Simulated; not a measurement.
`[CH3][GeH2]/[N]=C\O`, relaxed with RKS PBE-D4/def2-SVP from a rough embedded geometry. The force threshold is 0.03 eV/Å; the program also tests the step.

The species carries charge 0 and has multiplicity 1.

Start:

```xyz
12

C    -0.198    0.492   -1.600
Ge    0.347    1.084    0.105
N     1.101   -0.328    1.024
C     0.434   -1.446    1.520
O    -0.924   -1.573    1.265
H     0.699    0.079   -2.215
H    -0.953   -0.339   -1.556
H    -0.637    1.300   -2.210
H    -0.841    1.612    0.883
H     1.423    2.199   -0.038
H     1.034   -2.162    1.999
H    -1.485   -0.918    0.822
```

```json
{"step": "1", "energy (eV)": "-62215.5026", "largest force (eV/Å)": "8.504", "largest move (Å)": "0.000"}
{"step": "2", "energy (eV)": "-62216.3879", "largest force (eV/Å)": "2.976", "largest move (Å)": "0.131"}
{"step": "3", "energy (eV)": "-62216.4721", "largest force (eV/Å)": "2.616", "largest move (Å)": "0.182"}
{"step": "4", "energy (eV)": "-62216.6182", "largest force (eV/Å)": "0.533", "largest move (Å)": "0.200"}
{"step": "5", "energy (eV)": "-62216.6599", "largest force (eV/Å)": "0.268", "largest move (Å)": "0.099"}
{"step": "6", "energy (eV)": "-62216.6790", "largest force (eV/Å)": "0.183", "largest move (Å)": "0.200"}
{"step": "7", "energy (eV)": "-62216.6906", "largest force (eV/Å)": "0.081", "largest move (Å)": "0.179"}
{"step": "8", "energy (eV)": "-62216.6932", "largest force (eV/Å)": "0.445", "largest move (Å)": "0.195"}
{"step": "9", "energy (eV)": "-62216.7019", "largest force (eV/Å)": "0.211", "largest move (Å)": "0.020"}
{"step": "10", "energy (eV)": "-62216.7055", "largest force (eV/Å)": "0.243", "largest move (Å)": "0.068"}
{"step": "11 (rejected)", "energy (eV)": "-62216.7027", "largest force (eV/Å)": "0.632", "largest move (Å)": "0.165"}
{"step": "12", "energy (eV)": "-62216.7098", "largest force (eV/Å)": "0.082", "largest move (Å)": "0.083"}
{"step": "13", "energy (eV)": "-62216.7118", "largest force (eV/Å)": "0.134", "largest move (Å)": "0.098"}
{"step": "14", "energy (eV)": "-62216.7126", "largest force (eV/Å)": "0.090", "largest move (Å)": "0.025"}
{"step": "15", "energy (eV)": "-62216.7132", "largest force (eV/Å)": "0.033", "largest move (Å)": "0.039"}
{"step": "16", "energy (eV)": "-62216.7135", "largest force (eV/Å)": "0.045", "largest move (Å)": "0.033"}
{"step": "17", "energy (eV)": "-62216.7136", "largest force (eV/Å)": "0.025", "largest move (Å)": "0.016"}
```

End:

```xyz
12

C    -0.057    0.622   -1.975
Ge    0.143    0.849   -0.042
N     0.919   -0.716    0.614
C     0.415   -1.455    1.520
O    -0.737   -1.312    2.226
H     0.925    0.360   -2.413
H    -0.771   -0.196   -2.188
H    -0.427    1.555   -2.443
H    -1.261    1.152    0.611
H     1.102    2.013    0.319
H     0.925   -2.386    1.854
H    -1.175   -0.487    1.918
```

Hardware: 4 threads of an Arm Neoverse V1 on a shared host. Wall time 27 s, peak host memory 0.18 GiB.
